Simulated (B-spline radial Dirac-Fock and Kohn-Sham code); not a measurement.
Calculated with a B-spline atomic structure program, using configuration-average Dirac-Fock orbitals.

**Question.** This computed X-ray form factor belongs to an atom or ion in its tabulated ground configuration. Which?

```
sin θ/λ (Å⁻¹)      f₀
          0.1  57.671
          0.4  53.055
          0.5  50.549
          0.9  38.469
            1  35.449
          1.2  29.940
          1.6  21.839
          1.8  19.205
            6   5.058
```

**Answer.** Pa³³⁺, with 58 electrons in [Kr] 4d10 4f12. f₀ tends to the number of electrons as s goes to zero, which the first rows give only roughly, and the rate of fall reflects the nuclear charge, 91.

**Question.** This computed X-ray form factor belongs to an atom or ion in its tabulated ground configuration. Which?

```tsv
sin θ/λ (Å⁻¹)	f₀
0.1	23.946
0.14	23.894
0.17	23.844
0.25	23.665
0.31	23.488
0.37	23.275
0.78	21.005
0.94	19.826
1.66	13.972
```

**Answer.** Er⁴⁴⁺, with 24 electrons in [Ar] 3d6. f₀ tends to the number of electrons as s goes to zero, which the first rows give only roughly, and the rate of fall reflects the nuclear charge, 68.

**Question.** This computed X-ray form factor belongs to an atom or ion in its tabulated ground configuration. Which?

| sin θ/λ (Å⁻¹) | f₀ |
| --- | --- |
| 0.25 | 12.942 |
| 0.45 | 12.815 |
| 0.8 | 12.434 |
| 1 | 12.138 |
| 1.8 | 10.597 |
| 2.5 | 9.130 |
| 3.5 | 7.354 |
| 5 | 5.498 |
| 6 | 4.551 |

**Answer.** Pb⁶⁹⁺, with 13 electrons in [Ne] 3s2 3p1. f₀ tends to the number of electrons as s goes to zero, which the first rows give only roughly, and the rate of fall reflects the nuclear charge, 82.

**Question.** This computed X-ray form factor belongs to an atom or ion in its tabulated ground configuration. Which?

| sin θ/λ (Å⁻¹) | f₀ |
| --- | --- |
| 0.05 | 72.039 |
| 0.2 | 62.583 |
| 0.4 | 49.188 |
| 0.45 | 46.330 |
| 1.4 | 18.549 |
| 3 | 8.682 |
| 4 | 5.803 |
| 5 | 4.643 |
| 6 | 3.893 |

**Answer.** W⁺, with 73 electrons in [Xe] 4f14 5d4 6s1. f₀ tends to the number of electrons as s goes to zero, which the first rows give only roughly, and the rate of fall reflects the nuclear charge, 74.
